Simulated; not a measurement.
## Molecular dynamics of Be

Input file:

```yaml
crystal:
  lattice:
    - [6.982643, 0.0, 0.0]
    - [-3.491321, 6.047146, 0.0]
    - [0.0, 0.0, 7.294534]
  atoms:
    - { symbol: Be, position: [-3.0e-08, 1.0e-08, 0.0] }
    - { symbol: Be, position: [0.11111117, 0.22222227, 0.25] }
    - { symbol: Be, position: [-3.0e-08, 1.0e-08, 0.5] }
    - { symbol: Be, position: [0.11111117, 0.22222227, 0.75] }
    - { symbol: Be, position: [1.0e-08, 0.33333338, 0.0] }
    - { symbol: Be, position: [0.11111109, 0.55555551, 0.25] }
    - { symbol: Be, position: [1.0e-08, 0.33333338, 0.5] }
    - { symbol: Be, position: [0.11111109, 0.55555552, 0.75] }
    - { symbol: Be, position: [-7.0e-08, 0.66666663, 0.0] }
    - { symbol: Be, position: [0.11111113, 0.88888889, 0.25] }
    - { symbol: Be, position: [-7.0e-08, 0.66666663, 0.5] }
    - { symbol: Be, position: [0.11111113, 0.88888889, 0.75] }
    - { symbol: Be, position: [0.33333336, 6.0e-08, 0.0] }
    - { symbol: Be, position: [0.44444454, 0.22222232, 0.25] }
    - { symbol: Be, position: [0.33333336, 6.0e-08, 0.5] }
    - { symbol: Be, position: [0.44444454, 0.22222232, 0.75] }
    - { symbol: Be, position: [0.3333334, 0.33333343, 0.0] }
    - { symbol: Be, position: [0.44444446, 0.55555556, 0.25] }
    - { symbol: Be, position: [0.3333334, 0.33333343, 0.5] }
    - { symbol: Be, position: [0.44444446, 0.55555556, 0.75] }
    - { symbol: Be, position: [0.33333331, 0.66666667, 0.0] }
    - { symbol: Be, position: [0.4444445, 0.88888893, 0.25] }
    - { symbol: Be, position: [0.33333331, 0.66666667, 0.5] }
    - { symbol: Be, position: [0.4444445, 0.88888893, 0.75] }
    - { symbol: Be, position: [0.6666666, -3.0e-08, 0.0] }
    - { symbol: Be, position: [0.77777779, 0.22222223, 0.25] }
    - { symbol: Be, position: [0.6666666, -3.0e-08, 0.5] }
    - { symbol: Be, position: [0.77777779, 0.22222223, 0.75] }
    - { symbol: Be, position: [0.66666664, 0.33333334, 0.0] }
    - { symbol: Be, position: [0.7777777, 0.55555547, 0.25] }
    - { symbol: Be, position: [0.66666664, 0.33333334, 0.5] }
    - { symbol: Be, position: [0.7777777, 0.55555547, 0.75] }
    - { symbol: Be, position: [0.66666656, 0.66666658, 0.0] }
    - { symbol: Be, position: [0.77777774, 0.88888884, 0.25] }
    - { symbol: Be, position: [0.66666656, 0.66666658, 0.5] }
    - { symbol: Be, position: [0.77777774, 0.88888884, 0.75] }
basis:
  ecutwfc: 420.0
kpoints:
  mp_grid: { grid: [2, 2, 2] }
hamiltonian:
  xc: pbe
  dispersion: d3bj
scf:
  occupations: { method: fermi_dirac, width: 0.36 }
  lower_state_search: "off"
md:
  timestep: 0.75
  n_steps: 110
  ensemble: nvt_langevin
  temperature: 2520.0
  initial_velocities: maxwell_boltzmann
  seed: 589055
  friction: 0.01
```

Command:

```bash
$ dft run input.yaml --threads 1 --pin off --max-ram 3072MiB --backend cpu --events-out ev --progress --plain --runs-dir out
```

It goes on from the last frame of an earlier run, with new velocities.

Output, in part (step lines):

```
md step     0: t =     0.00 fs  T =  2450.0 K  F+E_penalty+E_count = -3350.58718306 eV  E_kin = 11.400732 eV  (6 SCF iters)
md step     1: t =     0.75 fs  T =  2430.4 K  F+E_penalty+E_count = -3350.53593554 eV  E_kin = 11.309474 eV  (6 SCF iters)
md step     2: t =     1.50 fs  T =  2387.5 K  F+E_penalty+E_count = -3350.38238478 eV  E_kin = 11.109789 eV  (6 SCF iters)
md step     3: t =     2.25 fs  T =  2293.4 K  F+E_penalty+E_count = -3350.13029044 eV  E_kin = 10.672072 eV  (6 SCF iters)
md step     4: t =     3.00 fs  T =  2199.4 K  F+E_penalty+E_count = -3349.78426495 eV  E_kin = 10.234374 eV  (6 SCF iters)
md step     5: t =     3.75 fs  T =  1990.0 K  F+E_penalty+E_count = -3349.35563075 eV  E_kin = 9.260140 eV  (5 SCF iters)
md step     6: t =     4.50 fs  T =  1879.3 K  F+E_penalty+E_count = -3348.85897837 eV  E_kin = 8.744871 eV  (5 SCF iters)
md step     7: t =     5.25 fs  T =  1776.9 K  F+E_penalty+E_count = -3348.30265407 eV  E_kin = 8.268451 eV  (5 SCF iters)
[... lines left out ...]
```

The steps, from the saved trajectory:

| time (fs) | T (K) | potential energy less start (eV) |
| --- | --- | --- |
| 0.0 | 2450 | 0.000 |
| 2.2 | 2293 | 0.457 |
| 4.5 | 1879 | 1.728 |
| 6.8 | 1533 | 3.530 |
| 9.0 | 1078 | 5.469 |
| 11.2 | 792 | 7.013 |
| 13.5 | 619 | 8.019 |
| 15.8 | 558 | 8.446 |
| 18.0 | 646 | 8.329 |
| 20.2 | 732 | 7.835 |
| 22.5 | 848 | 7.196 |
| 24.8 | 1090 | 6.496 |
| 27.0 | 1234 | 5.820 |
| 29.2 | 1438 | 5.350 |
| 31.5 | 1593 | 5.125 |
| 33.8 | 1520 | 5.146 |
| 36.0 | 1548 | 5.381 |
| 38.2 | 1405 | 5.724 |
| 40.5 | 1509 | 6.064 |
| 42.8 | 1517 | 6.331 |
| 45.0 | 1480 | 6.643 |
| 47.2 | 1426 | 7.018 |
| 49.5 | 1330 | 7.431 |
| 51.8 | 1329 | 7.628 |
| 54.0 | 1336 | 7.663 |
| 56.2 | 1343 | 7.506 |
| 58.5 | 1562 | 7.018 |
| 60.8 | 1765 | 6.474 |
| 63.0 | 1860 | 6.140 |
| 65.2 | 1930 | 6.088 |
| 67.5 | 1900 | 6.406 |
| 69.8 | 1774 | 7.024 |
| 72.0 | 1722 | 7.723 |
| 74.2 | 1542 | 8.380 |
| 76.5 | 1538 | 8.725 |
| 78.8 | 1512 | 8.615 |
| 81.0 | 1584 | 8.147 |

All steps were run. The mean temperature of the second half is 37 % below the set value. A run of 0.083 ps of so small a system gives no equilibrium averages. Limits of this set-up: coarse k mesh.

Mean squared displacements from the first frame to the last, about the centre of mass: Be 0.09 Å².

Last frame:

```xyz
36
Lattice="6.9826 0.0000 0.0000 -3.4913 6.0471 0.0000 0.0000 0.0000 7.2945" Properties=species:S:1:pos:R:3
Be -0.030 0.231 0.052
Be 0.161 1.403 1.776
Be -0.069 0.269 3.844
Be 0.104 1.425 5.485
Be -1.333 1.818 0.237
Be -0.903 3.424 2.025
Be -1.056 2.098 3.656
Be -1.112 3.578 5.598
Be -2.280 3.659 0.403
Be -2.365 5.516 2.067
Be -2.124 3.823 3.892
Be -2.101 5.698 5.613
Be 2.291 0.141 0.308
Be 2.444 1.511 1.845
Be 2.370 0.066 3.857
Be 2.383 1.746 5.639
Be 0.946 2.199 -0.183
Be 1.137 3.386 2.056
Be 1.252 2.055 3.946
Be 0.875 3.368 5.456
Be -0.223 3.862 0.014
Be -0.008 5.344 1.655
Be -0.174 4.237 3.613
Be -0.040 5.761 5.572
Be 4.801 -0.088 -0.153
Be 4.412 1.888 1.968
Be 4.612 0.051 3.833
Be 4.833 1.191 5.511
Be 3.185 2.515 0.344
Be 3.400 3.728 2.139
Be 3.625 1.962 3.943
Be 3.571 3.636 5.905
Be 2.574 4.402 0.342
Be 2.190 5.827 1.945
Be 2.280 4.155 3.972
Be 2.635 5.364 5.723
```

Run time: 13 min on 1 CPU thread of a shared host.
